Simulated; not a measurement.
Values are calculated unless marked as measured or tabulated.
All-electron atom: Mg2+ in 1s1 2s2 2p6 3d1 (not the ground configuration).

Code: a radial shooting solver on a logarithmic mesh with Libxc functionals. Model: Dirac Kohn-Sham, HCTH/407, spin-unpolarised, spherical densities, finite nucleus; open shells fill j = l - 1/2 first; Fermi nuclear charge, rms radius 3.057 fm.

Energy parts (eV):
| part | energy |
|---|---|
| total | -4100.381 |
| kinetic | 4101.425 |
| electron-nucleus | -9813.620 |
| Hartree | 1965.383 |
| exchange-correlation | -353.570 |

Orbitals (lengths in bohr, moments of r in powers of bohr; r(max) is where P^2 peaks; r(90%) holds 90 % of the orbital's charge):
| orbital | occ. | eigenvalue (eV) | r(max) | r(90%) | small-component weight |
|---|---|---|---|---|---|
| 1s1/2 | 1 | -1399.970 | 0.08375 | 0.228 | 1.86e-03 |
| 2s1/2 | 2 | -127.4428 | 0.5157 | 1.01 | 2.72e-04 |
| 2p1/2 | 2 | -96.3317 | 0.4291 | 1.00 | 2.64e-04 |
| 2p3/2 | 4 | -95.9181 | 0.4305 | 1.00 | 2.63e-04 |
| 3d3/2 | 1 | -11.1837 | 2.805 | 5.14 | 1.61e-05 |

The highest occupied level is 3d3/2 at -11.184 eV. Summed over all electrons, <r^2> = 16.50 bohr^2, which gives a Langevin (diamagnetic) susceptibility term of -13.1 x 10^-6 cm^3/mol. The density falls to 0.001 e/bohr^3 at r = 4.05 bohr.

Run on one thread of a shared host, so times are rough (Arm Neoverse V2): 0.08 s of CPU time, 0.08 s wall, 28 iterations on 2189 mesh points.

Empty levels of this run are not shown, since the potential may be unsettled where no density lies.
